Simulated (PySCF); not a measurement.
Match the calculated data to a structure.

All candidates are C8H9FO.

| technique | computed result |
| --- | --- |
| Triplet | lowest triplet excitation (Tamm–Dancoff): 3.39 eV [TDA CAM-B3LYP/def2-SVPD] |
| 13C NMR | chemical shifts (computed TMS as zero) by class: 163.1 (1 C), 138.7 (1 C), 133.9 (1 C), 96.1 (1 C), 87.0 (1 C), 80.0 (1 C), 78.7 (1 C), 22.2 (1 C) ppm [GIAO PBE0/pcSseg-1] |
| Dipole | 2.13 D [CAM-B3LYP/def2-SVPD] |
| UV, strongest line | among the 10 lowest singlet transitions: S2 at 5.55 eV (223 nm, f = 0.306) [TDDFT CAM-B3LYP/def2-SVPD] |
| UV, first state | lowest singlet excitation: 5.34 eV (232 nm, f = 0.049) [TDDFT CAM-B3LYP/def2-SVPD] |
| Rotational structure | rotational constants A, B, C: 1.582, 0.901, 0.664 GHz [PBE0-D3(BJ)/def2-SVP] |
| NMR, other nuclei | isotropic shieldings of nuclei other than C and H, by class: 148 (1 O), 423 (1 F) ppm [GIAO PBE0/pcSseg-1] |
| Polarisability | 103.4 au [CAM-B3LYP/def2-SVPD] |

Gas-phase values; electronic properties from PySCF, density fitting. Levels stand in brackets. Isolated species at its PBE0-D3(BJ)/def2-SVP geometry (one conformer only). NMR values are class means; diastereotopic atoms form classes of their own.

Task: Which candidate is it?
A. `CCOc1ccccc1F`
B. `C=C1C(=C)C(OCC)=C1F`
C. `C#C[C@@H]1C[C@@H](F)/C1=C\OC`
D. `CCc1cccc(O)c1F`
E. `C#C/C(=C/CF)OC(=C)C`

Result: E. It is `C#C/C(=C/CF)OC(=C)C`. Numbering: `[CH:1]#[C:2]/[C:3](=[CH:4]/[CH2:5][F:6])[O:7][C:8](=[CH2:9])[CH3:10]`. Its formula, C8H9FO, gives 4 degrees of unsaturation: 0 rings and 4 π bonds in the structure found. 8 carbons fall into 8 classes; from least to most shielded: vinylic carbon bearing oxygen [C8] (163.1 ppm), vinylic carbon bearing oxygen [C3] (138.7 ppm), alkene CH carbon [C4] (133.9 ppm), terminal =CH2 carbon [C9] (96.1 ppm), terminal alkyne carbon [C1] (87.0 ppm), alkyne carbon [C2] (80.0 ppm), sp3 C–F carbon [C5] (78.7 ppm), allylic carbon [C10] (22.2 ppm). The other shieldings belong to: 148 ppm, ether oxygen [O7]; 423 ppm, alkyl fluorine [F6]. The optimised geometry has point group C1 and is an asymmetric top.

The others, at the same levels:
- `C#C[C@@H]1C[C@@H](F)/C1=C\OC` fails: its computed 13C shifts are 156.1 (1 C), 112.8 (1 C), 90.6 (1 C), 88.4 (1 C), 75.1 (1 C), 56.8 (1 C), 37.5 (1 C), 25.0 (1 C) ppm, lowest singlet excitation is 5.99 eV (207 nm, f = 0.247) (against 5.34 eV) and lowest triplet excitation (Tamm–Dancoff) is 3.90 eV (against 3.39 eV).
- `C=C1C(=C)C(OCC)=C1F` fails: its computed 13C shifts are 150.0 (1 C), 149.6 (1 C), 147.8 (1 C), 146.4 (1 C), 98.2 (1 C), 92.8 (1 C), 67.6 (1 C), 16.5 (1 C) ppm, lowest singlet excitation is 5.10 eV (243 nm, f = 0.130) (against 5.34 eV) and lowest triplet excitation (Tamm–Dancoff) is 3.15 eV (against 3.39 eV).
- `CCc1cccc(O)c1F` fails: its computed 13C shifts are 155.3 (1 C), 150.3 (1 C), 136.6 (1 C), 129.9 (1 C), 124.8 (1 C), 118.8 (1 C), 26.9 (1 C), 18.1 (1 C) ppm, lowest triplet excitation (Tamm–Dancoff) is 4.00 eV (against 3.39 eV) and strongest line among the 10 lowest singlet transitions is S6 at 6.84 eV (181 nm, f = 0.537) (against S2 at 5.55 eV).
- `CCOc1ccccc1F` fails: its computed 13C shifts are 160.0 (1 C), 151.3 (1 C), 128.3 (1 C), 124.1 (1 C), 121.9 (1 C), 114.4 (1 C), 61.7 (1 C), 13.6 (1 C) ppm, lowest singlet excitation is 5.17 eV (240 nm, f = 0.031) (against 5.34 eV) and lowest triplet excitation (Tamm–Dancoff) is 3.98 eV (against 3.39 eV).

Each candidate is one conformer, not necessarily the lowest. The conformers computed, where there is a choice (atom-mapped SMILES and torsion angles):
- `[CH:1]#[C:2]/[C:3](=[CH:4]/[CH2:5][F:6])[O:7][C:8](=[CH2:9])[CH3:10]`: C3–C4–C5–F6 138°, C2–C3–O7–C8 61°, C3–O7–C8–C9 19°
- `[CH:1]#[C:2][C@@H:3]1[CH2:4][C@@H:5]([F:6])/[C:7]1=[CH:8]\[O:9][CH3:10]`: C7–C8–O9–C10 -6°
- `[CH2:1]=[C:2]1[C:3](=[CH2:4])[C:5]([O:6][CH2:7][CH3:8])=[C:9]1[F:10]`: C3–C5–O6–C7 -179°, C5–O6–C7–C8 180°
- `[CH3:1][CH2:2][c:3]1[cH:4][cH:5][cH:6][c:7]([OH:8])[c:9]1[F:10]`: C1–C2–C3–C4 -99°, H–O8–C7–C6 180°
- `[CH3:1][CH2:2][O:3][c:4]1[cH:5][cH:6][cH:7][cH:8][c:9]1[F:10]`: C1–C2–O3–C4 -79°, C2–O3–C4–C5 -5°

Wall-clock times with 19 atoms in the input: PBE0/pcSseg-1 NMR shielding (5 runs), 39 to 93 s each; PBE0-D3(BJ)/def2-SVP geometry optimisation, 7.3 min; TDDFT CAM-B3LYP/def2-SVPD (5 runs), 5.3 to 13 min each. They ran on one thread of various Arm Neoverse and Intel Xeon processors. The times give a sense of scale, and aren't a controlled comparison. The hosts were shared with other jobs, which can slow a run.
